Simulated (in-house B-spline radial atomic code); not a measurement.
Whole-atom quantities along the 20-electron series, configuration 1s2 2s2 2p6 3s2 3p6 3d3/2(2). Breit and QED terms are first order and not part of the total energy; the density at the nucleus is averaged over the nuclear charge. Computed with a radial B-spline atomic code at the basis-set limit: Dirac-Hartree-Fock, jj configuration that fills j = l - 1/2 first, finite nuclei.

For ions that NIST doesn't list, the configuration is carried over from the isoelectronic series.

```json
{"ion": "Rg91+", "Z": "111", "E/Z² (Eh)": "-2.8399", "Σ<r²> (bohr²)": "0.14924", "n(0)/Z³ (bohr⁻³)": "19.182", "Lamb diamagnetic shielding (ppm)": "14544.3", "repulsion over attraction": "0.029834", "Breit energy (eV)": "1708.09", "vacuum polarisation (eV)": "-729.7"}
{"ion": "Cn92+", "Z": "112", "E/Z² (Eh)": "-2.8554", "Σ<r²> (bohr²)": "0.14545", "n(0)/Z³ (bohr⁻³)": "20.35", "Lamb diamagnetic shielding (ppm)": "14858.7", "repulsion over attraction": "0.029382", "Breit energy (eV)": "1769.28", "vacuum polarisation (eV)": "-779.88"}
{"ion": "Fl94+", "Z": "114", "E/Z² (Eh)": "-2.8875", "Σ<r²> (bohr²)": "0.1382", "n(0)/Z³ (bohr⁻³)": "22.973", "Lamb diamagnetic shielding (ppm)": "15522.9", "repulsion over attraction": "0.028484", "Breit energy (eV)": "1898.44", "vacuum polarisation (eV)": "-892.04"}
{"ion": "Mc95+", "Z": "115", "E/Z² (Eh)": "-2.9043", "Σ<r²> (bohr²)": "0.13473", "n(0)/Z³ (bohr⁻³)": "24.496", "Lamb diamagnetic shielding (ppm)": "15875", "repulsion over attraction": "0.028037", "Breit energy (eV)": "1966.73", "vacuum polarisation (eV)": "-955.09"}
{"ion": "Lv96+", "Z": "116", "E/Z² (Eh)": "-2.9215", "Σ<r²> (bohr²)": "0.13135", "n(0)/Z³ (bohr⁻³)": "26.057", "Lamb diamagnetic shielding (ppm)": "16239.7", "repulsion over attraction": "0.027593", "Breit energy (eV)": "2037.49", "vacuum polarisation (eV)": "-1022.49"}
{"ion": "Ts97+", "Z": "117", "E/Z² (Eh)": "-2.9392", "Σ<r²> (bohr²)": "0.12806", "n(0)/Z³ (bohr⁻³)": "27.797", "Lamb diamagnetic shielding (ppm)": "16620", "repulsion over attraction": "0.02715", "Breit energy (eV)": "2111.07", "vacuum polarisation (eV)": "-1095.59"}
{"ion": "Og98+", "Z": "118", "E/Z² (Eh)": "-2.9576", "Σ<r²> (bohr²)": "0.12486", "n(0)/Z³ (bohr⁻³)": "29.674", "Lamb diamagnetic shielding (ppm)": "17016.2", "repulsion over attraction": "0.026707", "Breit energy (eV)": "2187.54", "vacuum polarisation (eV)": "-1174.51"}
```

(1) With what power of Z does the column «vacuum polarisation (eV)» change over this range?

Answers

(1) A fit of the logarithm of its size against log Z from Z = 111 to 118 has slope 7.77.

Cost: 7 timed runs behind this took 0.18 to 0.3 s of wall time each (median 0.2 s), on one thread (processor not recorded).
